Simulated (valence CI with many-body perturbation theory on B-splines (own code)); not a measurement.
## From CI to CI+MBPT in Bk XC

Computed by valence CI with perturbative core correlation (CI+MBPT): six valence electrons over a frozen Dirac-Fock core [He], radial functions for each j: 9 s, 9 p, 8 d, 6 f, 3 g, 1 h, with the one-electron correlation potential Σ1 (screened to all orders), the two-electron term Σ2, the three-electron term Σ3, Breit, model QED; selected single and double excitations, second order for the rest, scaled by the run's own slope (own B-spline code, finite nucleus).

The last digits are not significant, and no measured levels were compared; by estimate large intervals hold to a few tenths of a per cent, small ones and those within an open d or f shell to about a per cent. Among the levels kept, up to 1800 cm⁻¹ of a level comes from second order outside the variational space, and about a tenth of that is noise between levels of different J, which matters for small intervals.

Each rung adds one term. CI alone is the Dirac-Coulomb CI over the frozen core; QED comes last and gives the full result, which names the levels. Energies are above (2s^2 2p1/2^2 2p3/2^2) J=2 on the same rung, in Ry.

Levels are named by their leading jj configuration (3d3/2^4 stands for four electrons in 3d with j = 3/2), which in mixed levels can hold well under half, so a name can repeat and another be missing.

| Level | CI alone |
| --- | --- |
| (2s^2 2p1/2^2 2p3/2^2) J=0 | 5.3 |
| (2s^2 2p1/2 2p3/2^3) J=1 | 381.8 |
| (2s^2 2p1/2 2p3/2^3) J=2 | 384.3 |
| (2s 2p1/2^2 2p3/2^3) J=2 | 429.5 |
| (2s 2p1/2^2 2p3/2^3) J=1 | 438.2 |
| (2s^2 2p3/2^4) J=0 | 769.4 |
| (2s 2p1/2 2p3/2^4) J=0 | 812.9 |
| (2s 2p1/2 2p3/2^4) J=1 | 817.1 |
| (2p1/2^2 2p3/2^4) J=0 | 871.3 |
| (2s^2 2p1/2^2 2p3/2 3s) J=2 | 1079.3 |
| (2s^2 2p1/2^2 2p3/2 3s) J=1 | 1080.2 |
| (2s^2 2p1/2^2 2p3/2 3p1/2) J=2 | 1093.6 |
| (2s^2 2p1/2^2 2p3/2 3p1/2) J=1 | 1093.2 |
| (2s^2 2p1/2^2 2p3/2 3p3/2) J=3 | 1204.0 |
| (2s^2 2p1/2^2 2p3/2 3p3/2) J=1 | 1203.9 |
| (2s^2 2p1/2^2 2p3/2 3p3/2) J=2 | 1207.0 |

What do these energies become with core correlation, Breit and QED?

(2s^2 2p1/2^2 2p3/2^2) J=0 6.8 (+1.52); (2s^2 2p1/2 2p3/2^3) J=1 378.0 (-3.71); (2s^2 2p1/2 2p3/2^3) J=2 379.2 (-5.09); (2s 2p1/2^2 2p3/2^3) J=2 424.7 (-4.78); (2s 2p1/2^2 2p3/2^3) J=1 434.1 (-4.15); (2s^2 2p3/2^4) J=0 761.9 (-7.55); (2s 2p1/2 2p3/2^4) J=0 804.7 (-8.17); (2s 2p1/2 2p3/2^4) J=1 807.9 (-9.21); (2p1/2^2 2p3/2^4) J=0 862.8 (-8.49); (2s^2 2p1/2^2 2p3/2 3s) J=2 1078.4 (-0.95); (2s^2 2p1/2^2 2p3/2 3s) J=1 1079.3 (-0.87); (2s^2 2p1/2^2 2p3/2 3p1/2) J=2 1092.5 (-1.09); (2s^2 2p1/2^2 2p3/2 3p1/2) J=1 1092.6 (-0.67); (2s^2 2p1/2^2 2p3/2 3p3/2) J=3 1201.6 (-2.38); (2s^2 2p1/2^2 2p3/2 3p3/2) J=1 1201.7 (-2.25); (2s^2 2p1/2^2 2p3/2 3p3/2) J=2 1204.8 (-2.16).

How does the ionisation energy move along the ladder, and which term matters most?

CI alone 29377, + Σ1 29377, + Σ2 29378, + Σ3 29378, + Breit 29343, + QED 29334 eV. The largest step is Breit, -34 eV. NIST lists 29300 ± 300 eV (theoretical).

The calculation behind this took 4.7 min of wall time on one thread of Intel Xeon at 2.3 GHz. The host was shared with other jobs, which can slow a run.
